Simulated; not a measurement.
The gradient vanishes at this geometry of [SiH2Cl]−.

```xyz
4

Si    -0.2226     0.0000     0.0000
H     -0.8521     0.0000     1.3382
H     -0.8521     0.0000    -1.3382
Cl     1.9268     0.0000     0.0000
```
Charge -1, spin multiplicity 1.

Q: Is this stationary point a minimum or a saddle point for PBE-D3(BJ)/def2-TZVPD, restricted as run? Give the evidence from the Hessian.

A: First-order saddle, 1035i cm⁻¹. Vibrational wavenumbers (cm⁻¹): 1035i, 450, 530, 812, 2213, 2254. The lowest imaginary mode moves mainly H2, H3. Stepping along it and relaxing lowers the energy by 42.0 kcal/mol: the bonds are kept, in a shape that is pyramidal, angles summing to 281° (that point against this one: Cl–Si 2.27 against 2.15 Å; H–Si 1.55 against 1.48 Å; sorted bond angles differing by up to 38°), and the point group is then Cs (minimum). The finite-difference Hessian keeps the D3 coordination weights fixed.
